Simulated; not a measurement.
Born–Oppenheimer molecular dynamics of BCl$_{2}$H$_{4}$N (8 atoms, charge 0, multiplicity 1). It starts at the highest image of a converged band, a first-order saddle point between two minima.

These are results of an electronic-structure code, RKS revPBE-D4/def2-SVP, not measurements.

* ensemble: NVE (velocity Verlet)
* time step: 0.5 fs
* steps asked: 200
* starting velocities drawn for: 100 K
* seed: 5406

First frame:

```xyz
8
Properties=species:S:1:pos:R:3
B -0.092 0.258 0.235
N -0.066 0.104 1.785
H -0.849 -0.411 2.200
H 0.837 -0.150 2.197
Cl 1.517 0.035 -0.564
Cl -1.563 -0.439 -0.559
H -0.315 1.704 0.234
H -0.260 1.353 1.203
```

(1) What does the run give?

(2) What happens to the structure?

(3) How do temperature and energy run in time?

## Answers

(1) All steps were run.

| Item | Value |
| --- | --- |
| steps done | 200 |
| time covered | 100 fs |
| mean temperature over the second half | 1213 K |
| spread of the potential energy over the second half | 37.1 meV per atom |
| mean potential energy of the second half above the start | -108.0 meV per atom |

The conserved energy stayed within 0.52 meV per atom of its start (net change 0.22 meV per atom), so the integration is sound. The kinetic energy rose, since the run started high on the potential surface and went downhill. It ends in pieces (BCl2H + H3N), so much of that is their flight and rotation, not heat. A run of 0.1 ps of so small a system gives no equilibrium averages. The orbitals stay closed-shell, which can raise the energy where a bond breaks towards radicals; this wasn't checked here.

(2) Between its relaxed ends the band would form B1–H7, N2–H8 and break H7–H8. These pairs go: B1–H7 1.46 → 1.16 Å, N2–H8 1.39 → 1.06 Å, H7–H8 1.03 → 2.99 Å. In the last frame they stand as after the step (other bonds may differ from the relaxed reactants and products). Also parted: B1–N2 1.56 → 2.11 Å. It ends as BCl2H + H3N. Pairs count as bonded within 1.25 times the sum of covalent radii (0.12 Å more for H–H). The details hang on the random start.

(3) 
| time (fs) | T (K) | potential energy less start (eV) | conserved less start (meV/atom) |
| --- | --- | --- | --- |
| 0 | 100 | 0.000 | 0.00 |
| 5 | 65 | 0.028 | 0.01 |
| 10 | 116 | -0.012 | 0.04 |
| 15 | 807 | -0.550 | -0.12 |
| 20 | 1526 | -1.108 | -0.29 |
| 25 | 1694 | -1.238 | -0.29 |
| 30 | 1494 | -1.085 | -0.47 |
| 35 | 1092 | -0.772 | -0.28 |
| 40 | 659 | -0.437 | -0.37 |
| 45 | 377 | -0.216 | -0.20 |
| 50 | 1040 | -0.732 | -0.37 |
| 55 | 1199 | -0.855 | -0.29 |
| 60 | 1755 | -1.286 | -0.29 |
| 65 | 1432 | -1.034 | -0.18 |
| 70 | 1003 | -0.702 | -0.18 |
| 75 | 511 | -0.320 | -0.16 |
| 80 | 1112 | -0.785 | -0.06 |
| 85 | 1790 | -1.312 | -0.21 |
| 90 | 1431 | -1.032 | 0.01 |
| 95 | 1178 | -0.837 | -0.10 |
| 100 | 566 | -0.360 | 0.22 |

Time of the run: 3.6 min on 2 threads of Arm Neoverse V2, with other jobs on the host, peak memory 0.11 GiB.
